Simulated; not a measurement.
Reactions of C5HClF6O2Zn, SMILES `FC(F)(F)C1=CC(C(F)(F)F)=[O+][Zn-]([Cl])[O]1`.

Program: an electronic-structure code. Geometries: PBE0-D4/def2-TZVP. ΔE: electronic, gas phase. CCSD(T)/CBS adds triple-zeta CCSD(T) − MP2 to the extrapolated MP2 energy (def2 sets, frozen cores). This one scheme is used for every species, atoms too. Functionals use def2-TZVPP. No spin–orbit coupling; open shells (•) take unrestricted orbitals. Spin–orbit coupling would lower the free atoms: a little for C, Cl, F, O. Bonds to Br, Ga, Zn are less sure, by a few kJ/mol each and by 10 to 20 or more in all where they break to atoms, as the def2 sets lack core-valence functions. Scalar relativity is left out up to krypton. One conformer a species, not always the lowest.

```csv
reaction,CCSD(T)/CBS(def2) (kJ/mol)
`FC(F)(F)C1=CC(C(F)(F)F)=[O+][Zn-]([Cl])[O]1` + `COB(C)F` → `C[O][Zn][Cl]` + `C[B-]1(F)OC(C(F)(F)F)=CC(C(F)(F)F)=[O+]1`,?
`FC(F)(F)C1=CC(C(F)(F)F)=[O+][Zn-]([Cl])[O]1` + `C[S][Al]([Cl])[Cl]` → `C[S][Zn][Cl]` + `FC(F)(F)C1=CC(C(F)(F)F)=[O+][Al-]([Cl])([Cl])[O]1`,-99
`FC(F)(F)C1=CC(C(F)(F)F)=[O+][Zn-]([Cl])[O]1` + `[F][Ga]([F])[Cl]` → `[F][Zn][Cl]` + `FC(F)(F)C1=CC(C(F)(F)F)=[O+][Ga-]([F])([Cl])[O]1`,?
`FC(F)(F)C1=CC(C(F)(F)F)=[O+][Zn-]([Cl])[O]1` + H–F → `[F][Zn-]1[O]C(C(F)(F)F)=CC(C(F)(F)F)=[O+]1` + HCl,70
`FC(F)(F)C1=CC(C(F)(F)F)=[O+][Zn-]([Cl])[O]1` + `FB(Cl)Br` → `[Cl][Zn][Br]` + `F[B-]1(Cl)OC(C(F)(F)F)=CC(C(F)(F)F)=[O+]1`,-81
`FC(F)(F)C1=CC(C(F)(F)F)=[O+][Zn-]([Cl])[O]1` + `CB(F)[SiH3]` → `[F][Zn-]1[O]C(C(F)(F)F)=CC(C(F)(F)F)=[O+]1` + `CB([SiH3])Cl`,108
`FC(F)(F)C1=CC(C(F)(F)F)=[O+][Zn-]([Cl])[O]1` → 5 C• + Cl• + 6 F• + H• + 2 O• + Zn (atom),6931
`FC(F)(F)C1=CC(C(F)(F)F)=[O+][Zn-]([Cl])[O]1` + `[OH][Zn][O][SiH3]` → `[SiH3][O][Zn][Cl]` + `[OH][Zn-]1[O]C(C(F)(F)F)=CC(C(F)(F)F)=[O+]1`,7
`FC(F)(F)C1=CC(C(F)(F)F)=[O+][Zn-]([Cl])[O]1` + `[F][Ga]([Cl])[Cl]` → `[Cl][Zn][Cl]` + `FC(F)(F)C1=CC(C(F)(F)F)=[O+][Ga-]([F])([Cl])[O]1`,?
`FC(F)(F)C1=CC(C(F)(F)F)=[O+][Zn-]([Cl])[O]1` + `CCB(F)Cl` → `C[CH2][Zn][Cl]` + `F[B-]1(Cl)OC(C(F)(F)F)=CC(C(F)(F)F)=[O+]1`,30
```

(1) Fill in the missing values. (Best estimate.)

Largest T1 diagnostic: 0.017, for Zn (atom).

Results:

(1) Computed: `FC(F)(F)C1=CC(C(F)(F)F)=[O+][Zn-]([Cl])[O]1` + `COB(C)F` → `C[O][Zn][Cl]` + `C[B-]1(F)OC(C(F)(F)F)=CC(C(F)(F)F)=[O+]1`: +109.7 kJ/mol; `FC(F)(F)C1=CC(C(F)(F)F)=[O+][Zn-]([Cl])[O]1` + `[F][Ga]([F])[Cl]` → `[F][Zn][Cl]` + `FC(F)(F)C1=CC(C(F)(F)F)=[O+][Ga-]([F])([Cl])[O]1`: -19.7 kJ/mol; `FC(F)(F)C1=CC(C(F)(F)F)=[O+][Zn-]([Cl])[O]1` + `[F][Ga]([Cl])[Cl]` → `[Cl][Zn][Cl]` + `FC(F)(F)C1=CC(C(F)(F)F)=[O+][Ga-]([F])([Cl])[O]1`: -46.0 kJ/mol.

Wall times of runs on species here (2 to 20 atoms): PBE0-D4/def2-TZVPP single point (25 runs), 0.15 to 17 s each on 2 to 11 threads, plus one NVIDIA H100 GPU for 7 of the runs; PBE0-D4/def2-TZVP relaxation (25 runs), 0.65 s to 4.2 min each on 2 to 11 threads, plus one NVIDIA H100 GPU for 7 of the runs; PBE0-D4/def2-TZVP vibrational analysis (20 runs), 1.2 s to 7.9 min each on 2 to 11 threads, plus one NVIDIA H100 GPU for 2 of the runs; CCSD(T)/def2-TZVPP single point (14 runs), 0.25 s to 3.5 min each on 2 to 11 threads, plus one NVIDIA H100 GPU for 6 of the runs. They ran on various AMD EPYC, Arm Neoverse and Intel Xeon processors (where recorded). Some hosts and some GPUs were shared with other jobs. The program was a development build.
